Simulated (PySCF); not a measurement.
**Question.** What does the PBE0-D3(BJ)/def2-SVP structure of Ga(TeMe2)H3, `[H][Ga]([H])([H])<-[Te](C)C` look like in three dimensions?

**Answer.** 
Z-matrix in Å and degrees, rows numbered from 1:
```
Ga
Te  1  2.7800
C   2  2.1441  1   94.86
C   2  2.1438  1   94.34  3   -95.12
H   3  1.0977  2  108.13  1   -40.86
H   3  1.0971  2  109.86  1  -162.89
H   3  1.0977  2  107.32  1    77.43
H   4  1.0977  2  108.21  1    41.39
H   4  1.0969  2  109.94  1   163.31
H   4  1.0979  2  107.38  1   -76.95
H   1  1.5799  2   99.57  3   -74.43
H   1  1.5797  2   98.75  3   164.03
H   1  1.5873  2   94.76  3    44.68
```

Ga1 (gallium bonded to Te and 3 H) has angles from 94.8° to 119.0°. Te2 (tellurium bonded to 2 C and Ga) is pyramidal (angles 94.9°, 94.7° and 94.3°, sum 283.9°, 1.22 Å off the plane of its three neighbours).

Computed, not measured: PBE0-D3(BJ)/def2-SVP geometry optimisation, gas phase, def2 core potentials past Kr in PySCF 2.14.0.

Point group: near Cs, missed by 0.14 Å at most; the miss may be what the optimiser left on a soft mode. PBE0-D3(BJ)/def2-SVP frequencies: not computed here.

The PBE0-D3(BJ)/def2-SVP geometry optimisation behind this (13 atoms in its input) needed 4 min of wall time on one thread of Intel Xeon at 2.5 GHz, with a peak memory of 0.5 GiB. The host was shared with other jobs, which can slow a run.
